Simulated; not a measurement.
Input:

Input:
```yaml
crystal:
  periodic: [false, false, false]
  atoms:
    - {symbol: Re, position_ang: [0.00000000, 0.00000000, 0.00000000]}
    - {symbol: F, position_ang: [-0.00000000, -0.00000000, -1.85693172]}
    - {symbol: F, position_ang: [0.00000000, 0.00000000, 1.85693172]}
basis:
  gaussian:
    orbitals: def2-TZVP
magnetization: {spin_polarized: true, initial_magnetization: 3}
correlation: {method: mp2, electrons: outside_noble_gas}
relax: {f_tol: 0.003, max_steps: 100}
```

Q: Which total energy does the run end on?

A: -277.18021 Eh (MP2/def2-TZVP). The basis has 102 functions.

The spin state was set by rule; other spins were not relaxed.

The determinant is spin-contaminated: <S^2> is 4.39 against 3.75 for a pure state.
